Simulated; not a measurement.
Reaction (substitution at a C–Si bond): `F[SiH2][CH2][SnH2][F]` + H–F → `F[CH2][SnH2][F]` + `F[SiH3]`

Computed with an electronic-structure code on PBE0-D4/def2-TZVP structures; ΔE is electronic, products minus reactants. CCSD(T)/CBS is the MP2 limit (def2-TZVPP, def2-QZVPP) plus CCSD(T) − MP2 in def2-TZVPP, frozen cores. This one scheme is used for every species. DFT in def2-TZVPP. def2 core potentials past Kr. For Sn outer-core shells are correlated without core-valence functions, which leaves a few kJ/mol of doubt a bond. One conformer a species, not always the lowest.

CCSD(T)/CBS gives +1.50 eV.

Question: Another level gave +1.24 eV. Which?
A. MP2/def2-TZVPP
B. PBE-D4/def2-TZVPP
C. PBE/def2-TZVPP
D. PBE0-D4/def2-TZVPP

Answer: C. PBE 1.24, PBE-D4 1.31, PBE0-D4 1.39, MP2/def2-TZVPP 1.58 eV.

Largest T1 diagnostic among the species: 0.013.

The D4 term adds +0.12 eV with B3LYP and +0.07 eV with PBE0; it sums over pairs of atoms, weighted by their polarisabilities, and B3LYP, whose exchange is more repulsive, gets the larger term. From PBE to PBE0 (25 % exact exchange), in def2-TZVPP and without D4, ΔE moves by +0.09 eV.

B3LYP here is the variant with VWN-RPA as its local correlation; programs differ in this.

CCSD(T)/CBS has its own doubt, a few kJ/mol and more with outer-core shells, so smaller differences from it don't rank the levels.

Wall times of runs on species here (2 to 11 atoms): PBE-D4/def2-TZVPP single point (4 runs), 0.2 to 4.2 s each on 2 threads; PBE0-D4/def2-TZVP relaxation (4 runs), 0.76 to 44 s each on 2 threads, plus one NVIDIA H100 GPU for one of the runs. They ran on AMD EPYC 7R13 or AMD EPYC 9B45 (where recorded). Some hosts and some GPUs were shared with other jobs. The program was a development build.
